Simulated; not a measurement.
Species: Bk33+. Configuration: [Kr] 4d10 4f14 5s2 5p2. Method: scalar-relativistic Kohn-Sham, r2SCAN, spin-polarised, spherical densities, finite nucleus; open shells are filled with parallel spins first (spin-orbit coupling, left out, can overturn this in heavy ions); meta-GGA in the generalised Kohn-Sham scheme; Fermi nuclear charge, rms radius 5.82 fm (estimated from 0.836 A^(1/3) + 0.57 fm); computed with a radial shooting solver on a logarithmic mesh with Libxc functionals.

X-ray form factor f0, the Fourier transform of the density (f0(0) = 64):

| sin(theta)/lambda (1/angstrom) | f0 (electrons) |
|---|---|
| 0.05 | 63.898 |
| 0.1 | 63.594 |
| 0.15 | 63.094 |
| 0.2 | 62.405 |
| 0.25 | 61.539 |
| 0.3 | 60.509 |
| 0.4 | 58.026 |
| 0.5 | 55.099 |
| 0.6 | 51.878 |
| 0.8 | 45.114 |
| 1 | 38.628 |
| 1.25 | 31.633 |
| 1.5 | 26.107 |
| 2 | 18.896 |

Time and hardware: the run behind this took 0.28 s of wall time on one thread (processor not recorded).
